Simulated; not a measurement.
Ideal-gas functions of `N[SiH](Cl)BF` at 298.15 K and 1 bar, from a frequency run at PBE0-D4/def2-TZVP.

Molar mass 111.39 g/mol, point group C1 (symmetry number 1), electronic degeneracy 1, moments of inertia 129.871, 255.003, 333.705 u Å². Harmonic wavenumbers (cm⁻¹, unscaled): 55, 108, 142, 229, 284, 390, 427, 499, 585, 716, 784, 828, 888, 919, 1104, 1315, 1584, 2240, 2587, 3601, 3696.

Use S(trans) = R[1.5 ln M + 2.5 ln T − 1.1517]; rotational temperatures θ = 24.2544 K / I; S(rot) = R[ln(√π/σ · √(T³/θAθBθC)) + 1.5]; for each mode x = 1.438777 ν̃/T, S = R[x/(eˣ − 1) − ln(1 − e⁻ˣ)] and H = RT x/(eˣ − 1); 1 cm⁻¹ = 0.0119627 kJ/mol; R = 8.31446 J/(mol·K).

Problem. By hand: the entropy, in J/(mol·K).

Solution. Translation 167.6. Rotation: θ = 0.1868, 0.0951, 0.0727 K, giving 115.9. Vibration, mode by mode: 19.37, 13.83, 11.62, 7.89, 6.32, 4.18, 3.63, 2.76, 1.99, 1.20, 0.92, 0.78, 0.61, 0.54, 0.26, 0.11, 0.03, 0.00, 0.00, 0.00, 0.00, in all 76.1. Electronic 0.0. Sum 359.6 J/(mol·K).

Problem. By hand: H − E and G − E in kJ/mol, counted from the electronic energy.

Solution. Zero-point energy ½ × 22981 × 0.0119627 = 137.5; thermal vibration 12.0; translation, rotation and pV give 4 RT = 9.9. H − E = 159.4 kJ/mol, and G − E = 159.4 − 298.15 × 359.6/1000 = 52.2 kJ/mol.

Vibration gives 21 % of the entropy, 44.8 J/(mol·K) of it from the modes under 150 cm⁻¹: soft modes count most, and the harmonic formula is weakest for them. The sum counts one conformer and one mirror image; others add a mixing term.

Wall times of runs on this molecule (9 atoms): PBE0-D4/def2-TZVP relaxation, 1.9 min; PBE0-D4/def2-TZVP vibrational analysis, 4.6 min. They ran on 4 threads of AMD EPYC 7571. The hosts were shared, so the times are rough. The program was a development build.
